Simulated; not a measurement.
All-electron atom: the thorium ion Th33+ in [Kr] 4d10 4f11.

All-electron calculation, Dirac Kohn-Sham, relativistic LDA (MacDonald-Vosko exchange, VWN5 correlation), spin-unpolarised, spherical densities, finite nucleus; open shells fill j = l - 1/2 first; Fermi nuclear charge, rms radius 5.7848 fm. Program: a radial shooting solver on a logarithmic mesh with Libxc functionals.

Energy parts (eV):
part                       energy
total                  -704871.86
kinetic                 850632.66
electron-nucleus      -1746498.95
Hartree                 200274.19
exchange-correlation     -9279.76

Orbitals (lengths in bohr, moments of r in powers of bohr; r(max) is where P^2 peaks):
orbital  occ.  eigenvalue (eV)    r(max)  small-component weight
1s1/2       2        -109905.5  0.008504                1.20e-01
2s1/2       2        -21250.76   0.05045                2.82e-02
2p1/2       2        -20546.24   0.03619                2.83e-02
2p3/2       4        -17163.27   0.04482                2.42e-02
3s1/2       2        -6107.866    0.1420                9.69e-03
3p1/2       2        -5783.348    0.1315                9.66e-03
3p3/2       4        -5003.708    0.1486                8.45e-03
3d3/2       4        -4479.134    0.1143                8.35e-03
3d5/2       6        -4317.639    0.1189                8.04e-03
4s1/2       2        -2264.583    0.3134                3.64e-03
4p1/2       2        -2117.850    0.3088                3.55e-03
4p3/2       4        -1905.035    0.3409                3.11e-03
4d3/2       4        -1667.949    0.3270                2.93e-03
4d5/2       6        -1626.867    0.3361                2.82e-03
4f5/2       6        -1318.070    0.2817                2.52e-03
4f7/2       5        -1306.782    0.2855                2.48e-03
5s1/2       0        -1134.341    0.6109                1.55e-03
5p1/2       0        -1069.758    0.6197                1.50e-03
5p3/2       0        -996.6019    0.6693                1.38e-03

The highest occupied level is 4f7/2 at -1306.8 eV. The density falls to 0.001 e/bohr^3 at r = 1.10 bohr. For comparison, the ionisation energy in NIST's Atomic Spectra Database is 1310 eV (theoretical). In exact Kohn-Sham theory the highest level is minus the ionisation energy, but local and semilocal functionals leave it too shallow, through self-interaction and a potential that decays too fast; potentials with the right tail come closer. The electron density at the nucleus is 5.116e+06 e/bohr^3. Summed over all electrons, <r^2> = 4.462 bohr^2, which gives a Langevin (diamagnetic) susceptibility term of -3.53 x 10^-6 cm^3/mol.

Beside tabulated values, note that spin-unpolarised runs miss the spin-polarisation part of the exchange energy of open shells.

The calculation behind this took 0.13 s of wall time on one thread (processor not recorded).
